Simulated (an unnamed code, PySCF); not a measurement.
Species: C₃H₇F, charge 0, singlet. C3H7F (SMILES CCCF).
B3LYP-D3(BJ)/def2-TZVP minimum from the unnamed code:
```xyz
11

C      1.5972     0.1985     0.1045
C      0.4634    -0.7788    -0.1922
C     -0.8764    -0.3178     0.3362
F     -1.2573     0.8787    -0.2853
H      1.3939     1.1739    -0.3382
H      1.7230     0.3383     1.1809
H      2.5435    -0.1649    -0.2985
H      0.3757    -0.9435    -1.2696
H      0.6749    -1.7544     0.2580
H     -0.8372    -0.1203     1.4111
H     -1.6624    -1.0486     0.1336
```
Charge 0, spin multiplicity 1.

Atomisation energy term by term, kcal/mol (programs: the unnamed code). UHF or UKS for unpaired electrons; spin-orbit terms are left out. Correlated methods leave the cores frozen. Rows without X2C or -DK are non-relativistic. CBS(X,Y): correlation extrapolated as X^-3, Hartree-Fock from the larger set. A bracket is a step between two methods taken in the basis named. 'core' is core correlation in cc-pwCVTZ, 'X2C' scalar relativity in cc-pVTZ-DK, both at CCSD(T). For partners of very few electrons the exact lower level stands in for a higher one.

```tsv
term	basis	kcal/mol
Hartree-Fock	cc-pVQZ	765.44
CCSD correlation	CBS(cc-pVTZ,cc-pVQZ)	235.35
(T)	CBS(cc-pVTZ,cc-pVQZ)	13.10
CCSDT(Q) - CCSD(T)	cc-pVDZ	0.51
core correlation	cc-pwCVTZ	3.44
scalar relativity	X2C, cc-pVTZ-DK	-0.75
minus zero-point energy	Hessian by PySCF at B3LYP-D3(BJ)/def2-TZVP	-60.48
sum: D0		956.6
```
